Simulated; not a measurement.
Consider the redistribution: `C[SiH](O)[SiH2]O` + `C[NH][SnH3]` → `C[SiH](O)[SiH3]` + `C[NH][SnH2][OH]`.

Gas-phase electronic energies from the program, PBE0-D4/def2-TZVP geometries. CCSD(T)/CBS adds triple-zeta CCSD(T) − MP2 to the extrapolated MP2 energy (def2 sets, frozen cores). def2 core potentials past Kr. For Sn outer-core shells are correlated without core-valence functions, which leaves a few kJ/mol of doubt a bond. Each species was taken in one conformer, which may not be the lowest.

```csv
species,CCSD(T)/def2-TZVPP energy (Eh)
`C[SiH](O)[SiH2]O`,-771.31900
`C[NH][SnH3]`,-310.53548
`C[SiH](O)[SiH3]`,-696.13278
`C[NH][SnH2][OH]`,-385.70290
```

(1) Work out ΔE.

Largest T1 diagnostic among the species: 0.013.

## Answers

(1) ΔE = (-696.13278) + (-385.70290) − (-771.31900) − (-310.53548) = 0.01880 Eh = +49.4 kJ/mol. CCSD(T)/CBS gives +44.9 kJ/mol.

From PBE to PBE0 (25 % exact exchange), in def2-TZVPP and without D4, ΔE moves by +6.4 kJ/mol. In def2-TZVPP, CCSD(T) changes the Hartree–Fock value by −7.1 kJ/mol (the triples alone add −2.2 kJ/mol) and MP2 changes it by −7.2 kJ/mol.

Wall-clock times of runs on species here (10 to 13 atoms): PBE0-D4/def2-TZVPP single point (4 runs), 2.6 to 3.9 s each; CCSD(T)/def2-TZVPP single point (4 runs), 81 s to 4.4 min each. They ran on 2 to 4 threads of Arm Neoverse V1 or Arm Neoverse V2 (where recorded). Some hosts were shared, and the program was a development build.
